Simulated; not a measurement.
Abridged output of a molecular run:

```
Functional definition: HF
1214 factors; integrals over basis functions are off by at most 1.6e-3 eV
mean field evaluation 1: about -21687.6159 eV, gradient 5.4e1 eV
mean field evaluation 2: about -21687.6262 eV, gradient 5.4e1 eV
mean field evaluation 4: about -21693.3108 eV, gradient 3.4e0 eV
mean field evaluation 8: about -21693.3504 eV, gradient 3.1e-4 eV
mean field -21693.35040777 eV, -797.2159232044 hartree, gradient 1.1e-6 eV, S^2 0.000000; 0 other end points of the search recorded, 0 dependent functions left out
14 core orbitals not correlated: weight in the atoms' cores, before any rotation towards them, 1.000 or more for the frozen orbitals, at most 0.000 for the correlated occupied ones
reference -21693.35040777 eV, -797.2159232044 hartree; 18, 18 occupied and 95, 95 virtual orbitals, 1214 factors
second order -23.12514854 eV of doubles, -0.00000000 eV of singles
cycle   1  -23.73892230 eV  change   -6.1e-1 eV  update   1.1e-1
cycle   2  -24.33650304 eV  change   -6.0e-1 eV  update   3.2e-2
cycle   3  -24.49967934 eV  change   -1.6e-1 eV  update   1.7e-2
cycle   4  -24.49103316 eV  change    8.6e-3 eV  update   3.6e-3
cycle   5  -24.48979009 eV  change    1.2e-3 eV  update   1.4e-3
cycle   6  -24.49020524 eV  change   -4.2e-4 eV  update   4.1e-4
cycle   7  -24.48995185 eV  change    2.5e-4 eV  update   1.7e-4
cycle   8  -24.48987534 eV  change    7.7e-5 eV  update   5.0e-5
cycle   9  -24.48989011 eV  change   -1.5e-5 eV  update   2.1e-5
perturbative correction -0.52179282 eV, -0.0191755325 hartree
Total energy: -21718.36209070 eV, -798.1350855987 hartree
```

Its atoms:

```xyz
13

C    -0.6630   -0.8280   -2.2766
O    -1.3878   -0.2473   -1.2302
Al   -0.9839    0.3166    0.2972
O    -2.1709    0.9696    1.2999
O     0.5957    0.2414    0.8484
Si    1.9522    0.3492    1.7330
H    -1.0636   -1.8211   -2.5042
H    -0.7506   -0.2147   -3.1791
H     0.4022   -0.9364   -2.0406
H    -3.0850    1.0294    1.0276
H     3.1059   -0.1515    0.9391
H     2.2150    1.7622    2.1161
H     1.8337   -0.4694    2.9693
```

Q: Which basis set was used?
A. def2-SVP
B. cc-pV(Q+d)Z
C. def2-SVPD
D. cc-pV(T+d)Z

A: A. It gives 127 functions.

Q: Write the keys of the input that set method, charge and spin (a neutral closed shell needs none for the last two).

A: 
```yaml
correlation: {method: ccsd_t}
```

Wall-clock time of a run on this molecule (13 atoms): CCSD(T)/def2-SVP single point, 2.3 s. It ran on one NVIDIA H100 GPU, with 2 threads of AMD EPYC 7R13. The host and GPU were shared with other jobs. The program was a development build.
